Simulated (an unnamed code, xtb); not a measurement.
One start, two levels: Re(O)3(Me) (intended: SMILES [CH3][Re](=[O])(=[O])=[O]), torsions set: O2-Re1-C5-H6 = 180 deg.

```xyz
8

Re     0.7393    -0.0859    -0.8985
O     -0.3231     0.4620    -2.0374
O      1.8676     0.9547    -0.2860
O      0.9875    -1.7128    -0.7559
C     -0.6480     0.0756     0.7904
H     -0.1440    -0.2491     1.7016
H     -1.5159    -0.5596     0.5979
H     -0.9631     1.1150     0.8881
```
Charge 0, spin multiplicity 1.

With GFN2-xTB (xtb 6.7.1) the first stationary point (minimum) lies 0.01 kcal/mol below the start; the intended bonds are there; point group C3v.

Question: What does PBE0-D3(BJ)/def2-TZVP with def2 ECPs, restricted as run in the unnamed code give from the same start?

Answer: The same connectivity: the first stationary point (minimum) lies 17.1 kcal/mol below the start; the intended bonds are there; point group C3v.
Bonds (Å): Re1–O2 1.696, Re1–O3 1.696, Re1–O4 1.696, Re1–C5 2.074, C5–H6 1.092, C5–H7 1.092, C5–H8 1.092; angles (°): O2–Re1–O3 112.8, O2–Re1–O4 112.8, O2–Re1–C5 105.9, O3–Re1–O4 112.8, O3–Re1–C5 105.9, O4–Re1–C5 105.9, Re1–C5–H6 109.0, Re1–C5–H7 109.1, Re1–C5–H8 109.0, H6–C5–H7 109.9, H6–C5–H8 109.9, H7–C5–H8 109.9. Spin–orbit coupling is left out, which matters for heavy atoms. Bonds are judged by distance (1.2 times the sum of covalent radii, 1.32 for bridging hydrogen, 1.5 where pieces are held stiffly; atoms across a flat four-ring of two O, N, S or halogen bridges, and doubly bridged s-block atoms, are not joined).
